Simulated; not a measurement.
Reactions of C2H9FSi2, SMILES `C[SiH](C)[SiH2]F`.

Computed with an electronic-structure code on PBE0-D4/def2-TZVP structures; ΔE is electronic, products minus reactants. CBS: MP2 limit from def2 TZ/QZ plus the TZ coupled-cluster correction, frozen cores. This one scheme is used for every species. DFT in def2-TZVPP. B3LYP here is the variant with VWN-RPA as its local correlation; programs differ in this. def2 core potentials past Kr. For Ge, I, In outer-core shells are correlated without core-valence functions, which leaves a few kJ/mol of doubt a bond. Scalar relativity is left out up to krypton. Each species was taken in one conformer, which may not be the lowest.

```
                                                                               reaction  CCSD(T)/CBS(def2) (kcal/mol)
              `C[SiH](C)[SiH2]F` + `NB(O)O[SiH3]` → `NB(O)[SiH2]F` + `C[SiH](C)O[SiH3]`                             ?
                    `C[SiH](C)[SiH2]F` + `S[SiH2]Cl` → `C[SiH](C)S[SiH2]Cl` + `F[SiH3]`                         -21.1
                    `C[SiH](C)[SiH2]F` + `[SH][GeH3]` → `F[SiH2][S][GeH3]` + `C[SiH2]C`                         -20.3
                           `C[SiH](C)[SiH2]F` + `B1CCN1` → `CN1BCC1` + `C[SiH2][SiH2]F`                          13.4
                                 `C[SiH](C)[SiH2]F` + `BCB` → `BCB[SiH2]F` + `C[SiH2]C`                           2.3
`C[SiH](C)[SiH2]F` + `C[NH][In]([Cl])[Cl]` → `C[N](C)[In]([Cl])[Cl]` + `C[SiH2][SiH2]F`                          15.7
             `C[SiH](C)[SiH2]F` + `CO[Si](F)(F)S` → `CO[Si](F)(F)SC` + `C[SiH2][SiH2]F`                          12.4
                  `C[SiH](C)[SiH2]F` + `BN[SiH2]C` → `BN([SiH2]C)[SiH](C)C` + `F[SiH3]`                             ?
          `C[SiH](C)[SiH2]F` + `F[Si](Cl)(Cl)I` → `F[SiH2][Si](F)(Cl)Cl` + `C[SiH](C)I`                          -5.0
                                 `C[SiH](C)[SiH2]F` + CH₃OH → `CO[SiH](C)C` + `F[SiH3]`                             ?
```

Task: Fill in the missing values. (Best estimate.)

Result: Computed: `C[SiH](C)[SiH2]F` + `NB(O)O[SiH3]` → `NB(O)[SiH2]F` + `C[SiH](C)O[SiH3]`: +1.8 kcal/mol; `C[SiH](C)[SiH2]F` + `BN[SiH2]C` → `BN([SiH2]C)[SiH](C)C` + `F[SiH3]`: -15.7 kcal/mol; `C[SiH](C)[SiH2]F` + CH₃OH → `CO[SiH](C)C` + `F[SiH3]`: -26.4 kcal/mol.

Largest T1 diagnostic: 0.014, for `C[N](C)[In]([Cl])[Cl]`.

Wall-clock times of runs on species here (5 to 21 atoms): PBE0-D4/def2-TZVPP single point (26 runs), 0.55 to 12 s each on 2 to 4 threads, plus one NVIDIA H100 GPU for 5 of the runs; PBE0-D4/def2-TZVP relaxation (26 runs), 2.8 s to 2.4 min each on 2 to 4 threads, plus one NVIDIA H100 GPU for 5 of the runs; CCSD(T)/def2-TZVPP single point (26 runs), 1.4 s to 24 min each on 2 to 4 threads, plus one NVIDIA H100 GPU for 6 of the runs; PBE0-D4/def2-TZVP vibrational analysis (21 runs), 7.5 s to 6.3 min each on 2 to 4 threads, plus one NVIDIA H100 GPU for one of the runs. They ran on various AMD EPYC, Arm Neoverse and Intel Xeon processors (where recorded). Some hosts and some GPUs were shared, and the program was a development build.
